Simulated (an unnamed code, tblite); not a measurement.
Cost and result up the ladder for RhPh(CO)4 (C10H5O4Rh) (20 atoms). Total charge 0; singlet. Geometry: r2SCAN-D4/def2-SVP.

Cartesian coordinates in Å:
```
Rh -1.7367 0.2954 -0.7083
C 0.2149 -0.0421 0.0692
C 1.0075 1.0392 0.4903
C 2.2821 0.8282 1.0296
C 2.7845 -0.4669 1.1722
C 1.9952 -1.5500 0.7799
C 0.7204 -1.3417 0.2393
H 0.6365 2.0651 0.4139
H 2.8797 1.6895 1.3442
H 3.7797 -0.6313 1.5953
H 2.3661 -2.5732 0.8971
H 0.1240 -2.2151 -0.0368
C -3.5744 0.6419 -1.2445
O -4.6627 0.8519 -1.5262
C -1.5555 -1.3352 -1.7590
O -1.4167 -2.2749 -2.4002
C -0.9848 1.8244 -1.6518
O -0.5002 2.6898 -2.2261
C -2.1021 0.2686 1.1929
O -2.2575 0.2362 2.3289
```

The unnamed code on 4 threads of Intel Xeon 6975P-C on a shared host; xTB runs through tblite. Times are rough, summed over both states, and most runs start from the orbitals of an earlier one. No level here is sound enough to serve as a yardstick. The other state is a triplet at its own geometry.

In the def2 sets Rh takes a core potential; there is no spin–orbit coupling. The xTB rows come from tblite.

Run but left out: HF/STO-3G (singlet: restricted singlet, unstable in another Hartree–Fock run and untested here); HF/def2-SVP, MP2/def2-SVP (singlet: restricted singlet, unstable towards broken spin symmetry).

xTB has no spin-polarisation term.

| level | functions | wall time |
| --- | --- | --- |
| GFN2-xTB | 70 | – |
| GFN1-xTB | 75 | – |
| PBE-D4/def2-TZVP | 504 | 26 s |
| r2SCAN-D4/def2-TZVP (with forces) | 504 | 49 s |
| PBE0-D4/def2-TZVP | 504 | 69 s |
| r2SCAN0-D4/def2-TZVP | 504 | 91 s |

(1) Estimate what each level gives for the triplet − singlet (eV).

## Answers

(1) 
```json
{"level": "GFN2-xTB", "triplet − singlet (eV)": "2.39", "remarks": "–"}
{"level": "GFN1-xTB", "triplet − singlet (eV)": "2.66", "remarks": "–"}
{"level": "PBE-D4/def2-TZVP", "triplet − singlet (eV)": "2.12", "remarks": "restricted SCF unstable in HF (singlet)"}
{"level": "r2SCAN-D4/def2-TZVP (with forces)", "triplet − singlet (eV)": "2.04", "remarks": "restricted SCF unstable in HF (singlet)"}
{"level": "PBE0-D4/def2-TZVP", "triplet − singlet (eV)": "2.09", "remarks": "restricted SCF unstable in HF (singlet)"}
{"level": "r2SCAN0-D4/def2-TZVP", "triplet − singlet (eV)": "2.00", "remarks": "restricted SCF unstable in HF (singlet)"}
```
